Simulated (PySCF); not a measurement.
SMILES C[N](C)[Sn]([N](C)C)([N](C)C)[C](C)(C)C (C₁₀H₂₇N₃Sn) (GFN2-xTB optimised geometry):

```
41

C     -0.723     2.537     0.498
N     -1.484     1.417     0.000
C     -2.230     1.794    -1.176
Sn    -0.480    -0.511     0.000
N     -1.143    -1.453    -1.834
C     -1.034    -2.893    -1.874
C     -0.607    -0.895    -3.053
N      1.764    -0.511     0.000
C      2.357     0.505    -0.831
C      2.395    -0.533     1.295
C     -1.603    -1.480     1.816
C     -1.016    -2.835     2.149
C     -1.458    -0.518     2.977
C     -3.049    -1.587     1.381
H     -1.416     3.320     0.821
H     -0.132     2.228     1.360
H     -0.052     2.973    -0.253
H     -2.722     0.917    -1.587
H     -2.994     2.523    -0.886
H     -1.606     2.258    -1.952
H     -1.636    -3.264    -2.709
H     -1.428    -3.320    -0.955
H     -0.006    -3.243    -2.017
H     -1.221    -1.236    -3.893
H      0.428    -1.204    -3.245
H     -0.654     0.191    -3.016
H      1.821     0.570    -1.777
H      2.369     1.498    -0.360
H      3.394     0.225    -1.044
H      2.382     0.439     1.805
H      3.442    -0.828     1.167
H      1.909    -1.274     1.928
H     -1.103    -3.522     1.311
H      0.034    -2.757     2.422
H     -1.554    -3.265     2.996
H     -1.835     0.465     2.708
H     -0.419    -0.427     3.288
H     -2.035    -0.885     3.828
H     -3.647    -1.995     2.198
H     -3.442    -0.608     1.123
H     -3.155    -2.243     0.520
```

Level of theory: CAM-B3LYP/def2-SVP, def2 effective core potentials past Kr (PySCF).

Task: What are the frontier orbital energies and the dipole moment?

Result: HOMO-2 -7.51 eV, HOMO-1 -7.09 eV, HOMO -6.76 eV, LUMO 0.07 eV, LUMO+1 1.78 eV; dipole moment 0.93 D.

On the same geometry PBE/def2-SVP, def2 effective core potentials past Kr (PySCF) gives HOMO-2 -4.75 eV, HOMO-1 -4.45 eV, HOMO -4.18 eV, LUMO -1.83 eV, LUMO+1 -0.06 eV; dipole moment 0.81 D.
